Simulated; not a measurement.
Consider the formal exchange of groups at the Se–Si bond: `[SeH][SiH]1BS1` + `C1OCS1` → `[SeH]C1OCS1` + `B1[SiH2]S1`.

Gas-phase electronic energies from the program, PBE0-D4/def2-TZVP geometries. CCSD(T)/CBS is the MP2 limit (def2-TZVPP, def2-QZVPP) plus CCSD(T) − MP2 in def2-TZVPP, frozen cores. DFT in def2-TZVPP. B3LYP here is the variant with VWN-RPA as its local correlation; programs differ in this. For Se outer-core shells are correlated without core-valence functions, which leaves a few kJ/mol of doubt a bond. Scalar relativity is left out up to krypton. Each species was taken in one conformer, which may not be the lowest.

(1) Is it downhill or uphill in electronic energy at CCSD(T)/CBS, and by how much? (An estimate is asked.)

(2) What do these levels give: PBE0-D4, B3LYP, MP2/def2-TZVPP, CCSD/def2-TZVPP, CCSD(T)/def2-TZVPP, HF/CBS(def2)? (An estimate is asked.)

Largest T1 diagnostic among the species: 0.017.

Answers

(1) The calculation gave: Uphill: ΔE = +98.7 kJ/mol.

(2) The program gave: PBE0-D4 101.3, B3LYP 97.4, MP2/def2-TZVPP 96.5, CCSD/def2-TZVPP 97.9, CCSD(T)/def2-TZVPP 95.2, HF/CBS(def2) 108.9 kJ/mol.

From PBE to PBE0 (25 % exact exchange), in def2-TZVPP and without D4, ΔE moves by +7.5 kJ/mol. In def2-TZVPP, CCSD(T) changes the Hartree–Fock value by −13.9 kJ/mol (the triples alone add −2.7 kJ/mol) and MP2 changes it by −12.7 kJ/mol.

Wall times of runs on species here (6 to 9 atoms): PBE0-D4/def2-TZVPP single point (4 runs), 1.7 to 4.2 s each; CCSD(T)/def2-TZVPP single point (4 runs), 14 s to 3.8 min each. They ran on 2 to 4 threads of various Arm Neoverse and Intel Xeon processors. The hosts were shared, so the times are rough. The program was a development build.
